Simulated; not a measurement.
Reactions of CH₈SSi₂ (`[SiH3][SiH2]CS`).

Computed with an electronic-structure code on PBE0-D4/def2-TZVP structures; ΔE is electronic, products minus reactants. CBS: MP2 limit from def2 TZ/QZ plus the TZ coupled-cluster correction, frozen cores. This one scheme is used for every species. DFT in def2-TZVPP. B3LYP here is the variant with VWN-RPA as its local correlation; programs differ in this. One conformer a species, not always the lowest.

```
                                             reaction  PBE-D4 (kcal/mol)  CCSD/CBS(def2) (kcal/mol)  ωB97M-V (kcal/mol)  B3LYP-D4 (kcal/mol)
 `[SiH3][SiH2]CS` + `OBO` → `OBO[SiH2][SiH3]` + CH₃SH              -17.6                      -21.3               -20.6                -21.4
     `[SiH3][SiH2]CS` + HCl → `[SiH3][SiH2]CCl` + H₂S                4.2                        4.1                 3.9                  3.6
      `[SiH3][SiH2]CS` + H–F → `FCS` + `[SiH3][SiH3]`               16.0                       18.8                16.3                 15.3
`[SiH3][SiH2]CS` + `O=CO` → `O=CO[SiH3]` + `[SiH3]CS`              -12.4                      -19.4               -19.3                -18.1
```

(1) Give the CCSD(T)/CBS values in the same order. (Best estimate.)

Largest T1 diagnostic: 0.016, for `O=CO`.

Results:

(1) Computed: -20.5, 4.3, 19.5, -18.8 kcal/mol.

Wall-clock times of runs on species here (2 to 12 atoms): PBE-D4/def2-TZVPP single point (13 runs), 0.2 to 3 s each; PBE0-D4/def2-TZVP vibrational analysis (10 runs), 1.2 s to 2.8 min each. They ran on 2 to 4 threads of various AMD EPYC, Arm Neoverse and Intel Xeon processors (where recorded). Some hosts were shared, and the program was a development build.
